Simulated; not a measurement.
Frontier orbitals of `CB1[CH2][Zn][N](C)[AsH]1`.

```xyz
16

C    -0.752    2.529    0.168
B     0.166    1.258    0.249
C     1.057    0.956    1.453
Zn    0.412   -0.933    1.356
N     0.278   -1.677   -0.320
C     0.082   -2.944   -0.969
As    0.002   -0.118   -1.312
H    -0.124    3.427    0.110
H    -1.452    2.550   -0.669
H    -1.329    2.635    1.095
H     0.995    1.586    2.336
H     2.089    0.642    1.255
H     0.481   -3.752   -0.349
H     0.606   -2.983   -1.933
H    -0.975   -3.177   -1.168
H    -1.536    0.001   -1.302
```

Total charge 0; spin multiplicity 1. For Zn the d shell is correlated and the shells below it are frozen. Correlated methods include outer-core shells of As, which these sets cover unevenly. Scalar relativity is left out up to krypton. The structure was optimised at the PBE0-D4/def2-TZVP level. Basis def2-TZVPP, the Gaussian-basis code of the program.

```
             functional  HOMO (eV)  LUMO (eV)  gap (eV)
                    PBE      -4.64      -2.64      2.00
                 revPBE      -4.57      -2.56      2.01
                 B97M-V      -4.89      -2.67      2.22
                   PBE0      -5.66      -1.94      3.72
                  B3LYP      -5.51      -2.19      3.32
                r2SCAN0      -5.78      -1.85      3.93
HSE06 (plane-wave form)      -5.27      -2.30      2.97
                ωB97M-V      -7.75      -0.39      7.36
```

A quarter of exact exchange (PBE0) shifts PBE's HOMO by −1.02 eV and its LUMO by +0.70 eV; full exchange at long range (ωB97M-V) shifts them by −3.12 and +2.25 eV. The gap opens from 2.00 to 7.37 eV, since occupied levels lose self-interaction and empty ones feel all the electrons.

B3LYP here is the variant with VWN-RPA as its local correlation; programs differ in this.

Wall-clock times of runs on this molecule (16 atoms): PBE0-D4/def2-TZVPP single point, 17 s; B97M-V/def2-TZVPP single point, 18 s; wB97M-V/def2-TZVPP single point, 30 s; PBE0-D4/def2-TZVP relaxation, 2.4 min; PBE0-D4/def2-TZVP vibrational analysis, 4.4 min. They ran on one NVIDIA H100 GPU, with 2 threads of AMD EPYC 7R13. The hosts and some GPUs were shared, so the times are rough. The program was a development build.
